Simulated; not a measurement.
Reactions of C$_{3}$H$_{8}$MgO, SMILES `CC(C)[O][MgH]`.

Program: an electronic-structure code. Geometries: PBE0-D4/def2-TZVP. ΔE: electronic, gas phase. CCSD(T)/CBS adds triple-zeta CCSD(T) − MP2 to the extrapolated MP2 energy (def2 sets, frozen cores). This one scheme is used for every species. For Br, Ge, Mg, Ti outer-core shells are correlated without core-valence functions, which leaves a few kJ/mol of doubt a bond. Scalar relativity is left out up to krypton. One conformer a species, not always the lowest.

Question: Order these by ΔE at CCSD(T)/CBS, lowest first. (Best estimate.)
A. `CC(C)[O][MgH]` + HCl → `CC(C)Cl` + `[OH][MgH]`
B. `CC(C)[O][MgH]` + `CC(C)OB(F)S` → `CC(C)[O][Mg][O]C(C)C` + `FBS`
C. `CC(C)[O][MgH]` + `NB(F)S` → `[MgH][SH]` + `CC(C)OB(N)F`
D. `CC(C)[O][MgH]` + `CC(=O)O` → `CC(=O)OC(C)C` + `[OH][MgH]`
E. `CC(C)[O][MgH]` + `[NH2][Ti]([OH])([OH])[OH]` → `[NH2][MgH]` + `CC(C)[O][Ti]([OH])([OH])[OH]`
F. `CC(C)[O][MgH]` + `[OH][Ti]([OH])([OH])[Br]` → `[MgH][Br]` + `CC(C)[O][Ti]([OH])([OH])[OH]`
G. `CC(C)[O][MgH]` + `CC(C)[O][Ge][Cl]` → `[MgH][Cl]` + `CC(C)[O][Ge][O]C(C)C`

Answer: C (-72.4 kJ/mol), F (-63.9 kJ/mol), G (-50.4 kJ/mol), A (-24.0 kJ/mol), D (-12.1 kJ/mol), E (-3.9 kJ/mol), B (+10.3 kJ/mol).

Largest T1 diagnostic: 0.024, for `[NH2][Ti]([OH])([OH])[OH]`.

Wall times of runs on species here: PBE0-D4/def2-TZVP relaxation (20 runs), 0.65 s to 2 min each. They ran on 2 to 8 threads of various AMD EPYC and Arm Neoverse processors (where recorded), plus one NVIDIA H100 GPU for 7 of the runs. Some shared hosts and GPUs; development build.
